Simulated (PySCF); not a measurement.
Electrostatic solvation of a mixed set.

Level: wB97X-D/def2-SVPD in PySCF, non-relativistic, each on one gas-phase PBE0-D3(BJ)/def2-SVP geometry that isn't relaxed in the solvent. The solvent is an IEF-PCM continuum (van der Waals radii × 1.2). The model holds no explicit solvent molecules, cavitation or dispersion.

**Question.** Order them by E(solvent) − E(gas) in tetrahydrofuran (ε = 7.426), most negative first (kcal/mol).
A. `[CH2:1]=[CH:2]/[CH:3]=[CH:4]\[CH2:5][O:6][SiH3:7]` with C1–C2–C3–C4 -179°, C3–C4–C5–O6 -178°, C4–C5–O6–Si7 -175°
B. `[CH2:1]=[CH:2][Si@@H:3]1[CH2:4][CH2:5][CH2:6][O:7]1` with C1–C2–Si3–C4 -130°, C2–Si3–C4–C5 -97°, Si3–C4–C5–C6 -35°, C4–C5–C6–O7 41°, C5–C6–O7–Si3 -26°
C. `[CH2:1]=[C:2]([O:3][CH3:4])[C@@H:5]1[CH2:6][SiH2:7]1` with C1–C2–O3–C4 0°, C1–C2–C5–C6 -143°
D. `[CH3:1][C:2]#[C:3][CH2:4][SiH2:5][O:6][CH3:7]` with C3–C4–Si5–O6 -179°, C4–Si5–O6–C7 -178°

**Answer.** D (-3.4), B (-3.0), A (-2.8), C (-2.5).

```csv
SMILES,charge,ΔE (kcal/mol),polarisation term (kcal/mol),HOMO shift (eV),dipole gas (D),dipole solvent (D),atoms,"lowest singlet, gas (eV)","lowest singlet, solvent (eV)"
CC#CC[SiH2]OC,0,-3.4,-3.8,-0.11,0.66,0.85,17,6.43,6.49
C=C[Si@@H]1CCCO1,0,-3.0,-3.4,-0.04,1.63,2.11,17,6.29,6.29
C=C/C=C\CO[SiH3],0,-2.8,-3.1,+0.03,0.94,1.30,17,5.54,5.34
C=C(OC)[C@@H]1C[SiH2]1,0,-2.5,-2.7,-0.08,0.62,0.66,17,5.86,5.78
```

The polarisation term is half the interaction of the solute with the induced surface charges. Singlets are vertical TDDFT energies (frozen core, non-equilibrium response), the lowest in each medium.

wB97X-D is run here without its empirical dispersion term; that term would change no orbital, density or response property at a fixed geometry.

Run times: 8 timed runs behind this (TDDFT wB97X-D/def2-SVPD; inputs of 17 atoms) needed 34 s to 9 min of wall time each (median 88 s), on one thread of various Arm Neoverse processors. The hosts were shared with other jobs, which can slow a run.
